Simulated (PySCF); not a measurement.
CaO. Atoms are numbered in the order given.

```xyz
2

Ca     0.0000     0.0000    -0.5163
O      0.0000     0.0000     1.2907
```
Charge 0, spin multiplicity 1.

The structure is a stationary point at PBE0-D3(BJ)/def2-TZVPD.

The numbers are results of PySCF with B3LYP/def2-TZVPD, not measurements.

Mulliken values depend strongly on the basis, most of all with diffuse functions as here. ESP charges are fitted to the potential on shells at 1.4 to 2.0 van der Waals radii. Atomic charges (e):

```csv
atom,ESP fit,IAO,Mulliken,meta-Löwdin
Ca1,1.00,1.87,1.07,1.37
O2,-1.00,-1.87,-1.07,-1.37
```
